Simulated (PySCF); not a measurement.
Compound: WS2(NH2)2 (singlet state).
Cartesian coordinates in Å at the PBE0-D3(BJ)/def2-SVP level; atoms count from 1:
```xyz
9
H4N2S2W angstrom
W      0.4897    0.0016    0.3665
S      0.3590    0.0159    2.4994
S      2.4894   -0.0033   -0.3835
N     -0.3837    1.5943   -0.2939
H     -0.1448    2.0564   -1.1667
H     -1.1395    2.0701    0.1905
N     -0.3848   -1.5981   -0.2760
H     -1.1416   -2.0713    0.2091
H     -0.1437   -2.0656   -1.1454
```

Jobs on this species (9 atoms, 124 electrons) with PySCF (density fitting). Hardware of each: one thread of an Arm Neoverse V1, shared host. Other jobs ran on the host; a repeat could differ by tens of per cent or more.

```
                level and settings                                                                           work  basis functions  SCF cycles  wall time
 wB97X-D/pcSseg-1 (def2-TZVP on W)                                                                     shieldings              142           ?          ?
                   B3LYP/def2-SVPD  10 singlets by full TDDFT, 4 Tamm–Dancoff triplets, polarisability, ΔSCF ions              161           ?          ?
PBE0-D3(BJ)/def2-SVP, grid level 1                                    geometry optimisation from a GFN2-xTB start              116          68       77 s
    PBE0/pcSseg-1 (def2-TZVP on W)                                        shieldings, charges and field gradients              142          13       15 s
```

Fill in the missing figures.

- wB97X-D/pcSseg-1 (def2-TZVP on W); shieldings: 19 s, 15 SCF cycles
- B3LYP/def2-SVPD; 10 singlets by full TDDFT, 4 Tamm–Dancoff triplets, polarisability, ΔSCF ions: 1.9 min, 13 SCF cycles

What do all jobs in the table cost together?

About 3.8 min; the longest takes about 51 % of that, and about 7.6 times as long as the shortest.
